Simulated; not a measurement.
Initial-state core-level shifts of neutral americium when its valence configuration changes from [Rn] 5f7 7s2. All-electron calculation, Dirac Kohn-Sham, PBE, spin-unpolarised, spherical densities, finite nucleus; open shells are shared between the two j in proportion to 2j + 1; Fermi nuclear charge, rms radius 5.9048 fm. Program: a radial shooting solver on a logarithmic mesh with Libxc functionals. Shifts are changes of the shell-averaged eigenvalues in eV (positive: less bound); the change of the density at the nucleus, which sets a Mossbauer isomer shift, is in e/bohr^3, on a base of 7.883e+06.

valence           3p       4s       5p       5d  density at nucleus
5f6 6d1 7s2   -4.783   -4.755   -4.615   -4.417              +153.5
5f5 7s2 7p2  -15.563  -15.470  -15.082  -14.640              +479.4
5f6 7s2 7p1   -7.270   -7.242   -7.116   -6.941              +217.3
5f7 6d1 7s1   +0.336   +0.337   +0.355   +0.376              -170.3
5f7 7s1 7p1   -1.473   -1.476   -1.484   -1.493              -149.5
5f5 7s1 7p3  -16.882  -16.789  -16.396  -15.952              +238.2
5f6 7s1 7p2   -8.661   -8.635   -8.510   -8.336               +23.1

Timing: 8 timed runs behind this took 0.22 to 0.26 s of wall time each (median 0.23 s), on one thread (processor not recorded).
